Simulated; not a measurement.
## Nudged elastic band run: Si$_{21}$H$_{8}$F$_{4}$

Input:

```yaml
crystal:
  lattice:
    - [7.67918, 0.0, 0.0]
    - [0.0, 7.67918, 0.0]
    - [0.0, 0.0, 19.2555]
  atoms:
    - { symbol: H, position: [0.409392, 0.0, 0.0519332] }
    - { symbol: H, position: [0.090608, 0.0, 0.0519332] }
    - { symbol: H, position: [0.909392, 0.0, 0.0519332] }
    - { symbol: H, position: [0.590608, 0.0, 0.0519332] }
    - { symbol: H, position: [0.409392, 0.5, 0.0519332] }
    - { symbol: H, position: [0.090608, 0.5, 0.0519332] }
    - { symbol: H, position: [0.909392, 0.5, 0.0519332] }
    - { symbol: H, position: [0.590608, 0.5, 0.0519332] }
    - { symbol: Si, position: [0.25, 0.0, 0.0968814] }
    - { symbol: Si, position: [0.75, 0.0, 0.0968814] }
    - { symbol: Si, position: [0.25, 0.5, 0.0968814] }
    - { symbol: Si, position: [0.75, 0.5, 0.0968814] }
    - { symbol: Si, position: [0.24999033, 0.25032287, 0.16421465] }
    - { symbol: Si, position: [0.75001108, 0.25030244, 0.16427328] }
    - { symbol: Si, position: [0.24996788, 0.74944923, 0.17022811] }
    - { symbol: Si, position: [0.74997725, 0.74939213, 0.17029104] }
    - { symbol: Si, position: [0.00011719, 0.24155804, 0.23284554] }
    - { symbol: Si, position: [0.49989334, 0.24161242, 0.23283695] }
    - { symbol: Si, position: [8.617e-05, 0.75360727, 0.24352778] }
    - { symbol: Si, position: [0.49984274, 0.75360943, 0.24352346] }
    - { symbol: Si, position: [0.00041498, 0.0110617, 0.31272291] }
    - { symbol: Si, position: [0.49945147, 0.01110715, 0.31268946] }
    - { symbol: Si, position: [0.00049931, 0.49030985, 0.30958445] }
    - { symbol: Si, position: [0.49958509, 0.49032475, 0.3096054] }
    - { symbol: Si, position: [0.24992006, 0.06131661, 0.3836525] }
    - { symbol: Si, position: [0.74988663, 0.06241209, 0.38292654] }
    - { symbol: Si, position: [0.25001842, 0.34554493, 0.34563309] }
    - { symbol: Si, position: [0.75009304, 0.34644705, 0.34482079] }
    - { symbol: Si, position: [0.68472395, 0.34765168, 0.57783708] }
    - { symbol: F, position: [0.51449284, 0.37141095, 0.53292095] }
    - { symbol: F, position: [0.71401813, 0.14883869, 0.59459269] }
    - { symbol: F, position: [0.84599485, 0.42324321, 0.5368869] }
    - { symbol: F, position: [0.66394578, 0.45123724, 0.64816759] }
basis:
  ecutwfc: 420.0
kpoints:
  mp_grid: { grid: [2, 2, 1] }
hamiltonian:
  xc: pbe
  pseudopotentials: { kind: paw, paw: { folder: soft_1 } }
scf:
  occupations: { method: gaussian, width: 0.02 }
  lower_state_search: "off"
neb:
  images: 7
  f_tol: 0.03
  initial_path: idpp
  max_iterations: 25
  constraints: [{ sites: [0, 1, 2, 3, 4, 5, 6, 7, 8, 9, 10, 11] }]
  final_atoms:
    - { symbol: H, position: [0.40939201, 0.0, 0.05193321] }
    - { symbol: H, position: [0.09060797, 0.0, 0.05193321] }
    - { symbol: H, position: [0.90939198, 0.0, 0.05193321] }
    - { symbol: H, position: [0.59060795, 0.0, 0.05193321] }
    - { symbol: H, position: [0.40939201, 0.49999998, 0.05193321] }
    - { symbol: H, position: [0.09060797, 0.49999998, 0.05193321] }
    - { symbol: H, position: [0.90939198, 0.49999998, 0.05193321] }
    - { symbol: H, position: [0.59060795, 0.49999998, 0.05193321] }
    - { symbol: Si, position: [0.24999999, 0.0, 0.09688141] }
    - { symbol: Si, position: [0.74999997, 0.0, 0.09688141] }
    - { symbol: Si, position: [0.24999999, 0.49999998, 0.09688141] }
    - { symbol: Si, position: [0.74999997, 0.49999998, 0.09688141] }
    - { symbol: Si, position: [0.22995182, 0.24519962, 0.16293923] }
    - { symbol: Si, position: [0.7251449, 0.25638556, 0.16572524] }
    - { symbol: Si, position: [0.26691828, 0.74819744, 0.17001628] }
    - { symbol: Si, position: [0.76380858, 0.75073232, 0.16989397] }
    - { symbol: Si, position: [-0.02188601, 0.2534766, 0.2340663] }
    - { symbol: Si, position: [0.46935555, 0.25475737, 0.235837] }
    - { symbol: Si, position: [0.01906672, 0.75702076, 0.24149221] }
    - { symbol: Si, position: [0.52053745, 0.74770882, 0.24443884] }
    - { symbol: Si, position: [0.05547215, 0.01021865, 0.31290323] }
    - { symbol: Si, position: [0.50962382, 0.01221186, 0.30520796] }
    - { symbol: Si, position: [0.04253692, 0.49445537, 0.30430262] }
    - { symbol: Si, position: [0.5411522, 0.56817805, 0.34675337] }
    - { symbol: Si, position: [0.28982089, 0.08728383, 0.39061193] }
    - { symbol: Si, position: [0.78405104, 0.11190755, 0.3393935] }
    - { symbol: Si, position: [0.31548042, 0.37197928, 0.33600267] }
    - { symbol: Si, position: [0.80154917, 0.41061179, 0.3729131] }
    - { symbol: Si, position: [0.83135993, 0.43839493, 0.49365317] }
    - { symbol: F, position: [0.53553298, 0.70779967, 0.41166029] }
    - { symbol: F, position: [0.98108676, 0.31300544, 0.52248081] }
    - { symbol: F, position: [0.88344813, 0.63243879, 0.51515999] }
    - { symbol: F, position: [0.65671402, 0.38880403, 0.53416178] }
  order_check: true
```

Command:

```bash
$ dft run input.yaml --threads 2 --pin off --max-ram 5120MiB --backend cpu --events-out ev --progress --plain --runs-dir out
```

Output, in part (warnings, iteration lines):

```
NEB end point (image 8): max|allowed force component| = 2.337e-2 eV/Å (the criterion of neb.relax_end_points is 1.000e-2)
NEB iter   1: max|band force component| = 3.311e0 eV/Å  barrier→ = 4.0916 eV  barrier← = 4.5794 eV  Δτ_max = 0.2000 Å  (110 SCF iters)
NEB iter   2: max|band force component| = 3.155e0 eV/Å  barrier→ = 2.9710 eV  barrier← = 3.4589 eV  Δτ_max = 0.2000 Å  (68 SCF iters)
NEB iter   3: max|band force component| = 4.174e0 eV/Å  barrier→ = 1.6859 eV  barrier← = 2.1737 eV  Δτ_max = 0.1024 Å  (66 SCF iters)
NEB iter   4: max|band force component| = 2.850e0 eV/Å  barrier→ = 1.3995 eV  barrier← = 1.8873 eV  Δτ_max = 0.1044 Å  (63 SCF iters)
NEB iter   5: max|band force component| = 1.578e0 eV/Å  barrier→ = 1.4104 eV  barrier← = 1.8983 eV  Δτ_max = 0.1070 Å  (58 SCF iters)
NEB iter   6: max|band force component| = 1.800e0 eV/Å  barrier→ = 1.3247 eV  barrier← = 1.8126 eV  Δτ_max = 0.0509 Å  (66 SCF iters)
NEB iter   7: max|band force component| = 5.188e-1 eV/Å  barrier→ = 1.2456 eV  barrier← = 1.7334 eV  Δτ_max = 0.1027 Å  (62 SCF iters)
NEB iter   8: max|band force component| = 9.411e-1 eV/Å  barrier→ = 1.1510 eV  barrier← = 1.6389 eV  Δτ_max = 0.0517 Å  (67 SCF iters)
[... lines left out ...]
Error: NEB band did not converge after 25 iterations: max|band force component| = 1.79e-1 eV/Å (threshold 3.0e-2); raise `neb.max_iterations` in a new run, which can start from the last band evaluated (`neb.initial_path`, with `crystal.atoms` and `neb.final_atoms` set to its first and last images), …
```

It did not converge within its limit. The band didn't meet its force threshold, so its energies are provisional: the largest band force was still 0.18 eV/Å, and over the last iterations the top moved between 0.75 and 0.77 eV. Neighbouring images lie up to 2.3 Å apart, so the band is torn or far too coarse. Inner images lie below an end point, which means an intermediate or an end that isn't the lowest structure nearby. Limits of this set-up: coarse k mesh, slab without dipole correction, no dispersion correction for a molecule that may bind weakly.

Final band (atoms are numbered from 1 in the order of the input):

```tsv
image	path coordinate (Å)	energy (eV)	Si18–Si24 (Å)	Si29–F30 (Å)	Si18–Si27 (Å)
0	0.00	0.00	2.42	1.58	3.01
1	2.25	0.01	2.41	1.58	3.01
2	4.51	0.02	2.41	1.58	3.00
3	6.76	-0.04	2.38	1.58	3.07
4	9.01	-0.04	2.38	1.58	3.06
5	11.27	0.12	2.43	1.59	2.81
6	13.51	0.75	2.61	1.81	2.63
7	15.37	-0.34	3.18	2.99	2.45
8	17.22	-0.49	3.26	3.45	2.43
```

The run took 48 min on 2 threads of Arm Neoverse V1, on a shared host, peak memory 3.1 GiB.
